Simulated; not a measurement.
Fractional charge and spin in the 6p shell of thorium: the spin-up occupation runs from 2 to 3 and the spin-down occupation from 2 to 3; the fullest corner is Th2+, [Hg] 5f(up 0.5, down 0.5) 6d(up 0.5, down 0.5) 6p(up 3, down 3). All-electron calculation, scalar-relativistic Kohn-Sham, LDA (Slater exchange, Perdew-Wang correlation), spin-polarised, spherical densities, point nucleus. Program: a radial shooting solver on a logarithmic mesh with Libxc functionals. Energy (eV) minus the two flat planes that join the four corners (they meet along the diagonal where the two added fractions sum to one electron); zero is where a piecewise linear energy would lie.

\begin{tabular}{lrrr}
down \ up & 2 & 2.5 & 3 \\ \hline
2 & 0.000 & -1.378 & 0.000 \\
2.5 & -1.378 & 0.158 & -1.293 \\
3 & 0.000 & -1.293 & 0.000 \\
\end{tabular}

Corners above the fullest one (they belong to Th3+ and the next ion): (up 3, down 2) 39.244 eV, (up 2, down 3) 39.244 eV, (up 2, down 2) 89.814 eV. With half an added electron in each spin the energy lies 0.158 eV from the planes, and with half an added electron in spin up alone -1.378 eV. The planes are only a guide here: the flat-plane condition holds for ground states with one frontier orbital, while this shell lies below other occupied shells, so the corners above the fullest one are inner-hole states and not the ground states of those ions.

Cost: 6 timed runs behind this took 0.47 to 0.5 s of wall time each (median 0.48 s), on one thread (processor not recorded).
